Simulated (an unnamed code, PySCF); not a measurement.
MoOF4, SMILES [O]=[Mo]([F])([F])([F])[F], multiplicity 1. Atoms are numbered in the order given.

```xyz
6

Mo     0.0000     0.0000     0.0775
O      0.0000     0.0000     1.7628
F      0.0000     0.0000    -1.8283
F     -1.5699    -0.9063    -0.0522
F      0.0000     1.8127    -0.0522
F      1.5699    -0.9063    -0.0522
```

The structure is a stationary point at r2SCAN-D4/def2-SVP. The multiplicity is an assumed one; no other spin state was optimised. This is a trigonal-bipyramidal form with the oxygen axial, a local minimum at both levels; the known gas-phase molecule is a square pyramid with the oxygen at the apex, which was not compared here. The def2 effective core potentials stand for the cores of Mo; spin–orbit coupling is left out.

Two levels are set side by side: PBE-D3(BJ)/def2-SVP (unnamed code) and r2SCAN-D4/def2-SVP (unnamed code). Each level has its own optimised geometry; the coordinates shown are those of the second. Frequencies come from the Hessian of PySCF at each geometry. Differences are taken from unrounded values.

```csv
quantity,r2SCAN-D4,PBE-D3(BJ),PBE-D3(BJ) minus r2SCAN-D4
mean bond length (Å),1.809,1.821,0.012
bond Mo1–O2 (Å),1.685,1.698,0.013
bond Mo1–F3 (Å),1.906,1.918,0.012
bond Mo1–F4 (Å),1.817,1.829,0.012
bond Mo1–F5 (Å),1.817,1.829,0.012
bond Mo1–F6 (Å),1.817,1.829,0.012
highest harmonic wavenumber (cm⁻¹),1031,994,-38
mean harmonic wavenumber (cm⁻¹),454,440,-13
zero-point energy (kcal/mol),7.78,7.55,-0.23
```
